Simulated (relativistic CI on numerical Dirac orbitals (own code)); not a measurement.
## One change at a time: Db48+

Base calculation: Dirac-Coulomb-Breit CI, separate exchange-only KLI orbitals for each configuration, model QED, unscaled Slater integrals.

CI space (outside the closed core [Ar] 3d10): 4s2 4p6 4d10 4f11, 4s2 4p6 4d9 4f12, 4s2 4p6 4d10 4f10 5s, 4s2 4p6 4d8 4f13, 4s2 4p6 4d10 4f9 5s2, 4s2 4p5 4d10 4f12, 4s2 4p6 4d10 4f10 5p, 4s2 4p6 4d10 4f10 5d, 4s2 4p4 4d10 4f13, 4s 4p6 4d10 4f12, 4s2 4p5 4d9 4f13, 4p6 4d10 4f13, 4s 4p6 4d9 4f13, 4s 4p5 4d10 4f13, 4s 4p6 4d10 4f11 5s, 4p6 4d10 4f12 5s. Levels of other configurations are missing.

The lowest level and the first level of each name with at least 55 % of one term (blank where a level has no safe partner in the second run):

```csv
Level,Base (eV),Shift (eV)
4s2 4p6 4d10 4f11 4I°_15/2,0.000,0.000
4s2 4p6 4d10 4f11 2D°_5/2,15.630,-0.001
4s2 4p6 4d10 4f11 4I°_13/2,25.122,-0.089
4s2 4p6 4d10 4f11 4F°_7/2,32.118,-0.088
4s2 4p6 4d10 4f11 2K°_15/2,33.080,-0.087
4s2 4p6 4d10 4f11 4G°_9/2,35.511,-0.090
4s2 4p6 4d10 4f11 2P°_1/2,37.920,-0.088
4s2 4p6 4d10 4f11 2I°_13/2,38.825,-0.089
4s2 4p6 4d10 4f11 2L°_17/2,40.825,-0.088
4s2 4p6 4d10 4f11 4D°_7/2,41.493,-0.091
4s2 4p6 4d10 4f11 2G°_7/2,52.371,-0.092
4s2 4p6 4d10 4f11 4I°_11/2,53.173,-0.177
4s2 4p6 4d10 4f11 2K°_13/2,61.925,-0.177
4s2 4p6 4d10 4f11 2L°_15/2,65.834,-0.178
4s2 4p6 4d10 4f11 4D°_1/2,67.664,-0.179
4s2 4p6 4d10 4f10 5s 6I_15/2,415.439,-2.259
```

At this charge energies of transitions that change n are usually good to better than 1 %, and those within a shell (Δn = 0) to a few per cent.

Problem. One thing was changed in a second run, which moved the levels as shown. Which?
A. QED terms removed
B. configuration mixing switched off
C. Breit term removed

Solution. A. QED terms removed. QED shifts follow the density of s (and p1/2) electrons at the nucleus, so configurations move by their count of such electrons; where none moves, the smaller shifts of p3/2 electrons and of j = l + 1/2 against j = l − 1/2 set the pattern.

LS names give the leading component of a level, which can be under half, so a name can repeat, a term be missing and a line seem to break the LS rules.

Cost: of two timed runs behind this, the shorter needed 1.6 s of wall time and the longer 1.9 s, on one thread (processor not recorded).
